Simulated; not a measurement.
SiMe2(OiPr)2 (C8H20O2Si). The state is a singlet with charge 0. Geometry r2SCAN-D4/def2-SVP; atoms count from 1.

```xyz
31

Si    0.042    1.036    0.216
C     0.131    1.847    1.895
H     0.717    2.777    1.830
H     0.631    1.191    2.626
H    -0.865    2.108    2.289
C    -0.842    2.120   -1.023
H    -0.269    3.043   -1.210
H    -1.846    2.409   -0.672
H    -0.959    1.597   -1.985
O    -0.693   -0.466    0.299
C    -1.628   -0.945    1.256
C    -1.626   -2.462    1.183
C    -3.007   -0.354    0.993
H    -1.300   -0.639    2.273
H    -1.944   -2.789    0.179
H    -2.310   -2.897    1.928
H    -0.613   -2.851    1.365
H    -2.992    0.744    1.083
H    -3.336   -0.608   -0.027
H    -3.750   -0.741    1.709
O     1.602    0.763   -0.293
C     2.109   -0.392   -0.957
C     3.615   -0.224   -1.064
C     1.442   -0.579   -2.314
H     1.885   -1.283   -0.335
H     3.852    0.658   -1.681
H     4.079   -1.110   -1.524
H     4.054   -0.072   -0.067
H     0.361   -0.749   -2.192
H     1.595    0.317   -2.939
H     1.865   -1.448   -2.842
```

Single mean-field runs in def2-TZVP are fitted with def2-universal-jkfit.

(1) Estimate the Mulliken populations of the heavy atoms from the PBE0/def2-TZVP orbitals of the program.

(2) And the Mayer bond orders between heavy atoms (over 0.3)?

Results:

(1) 
```tsv
atom	charge (e)
Si1	0.48
C2	-0.48
C6	-0.46
O10	-0.33
C11	0.08
C12	-0.34
C13	-0.36
O21	-0.35
C22	0.11
C23	-0.34
C24	-0.39
```
Mulliken values depend strongly on the basis.

(2) Si1–C2 0.99 (1.87 Å); Si1–C6 0.99 (1.87 Å); Si1–O10 1.11 (1.67 Å); Si1–O21 1.20 (1.66 Å); O10–C11 0.96 (1.42 Å); C11–C12 1.00 (1.52 Å); C11–C13 1.00 (1.52 Å); O21–C22 0.95 (1.43 Å); C22–C23 0.99 (1.52 Å); C22–C24 0.99 (1.52 Å).
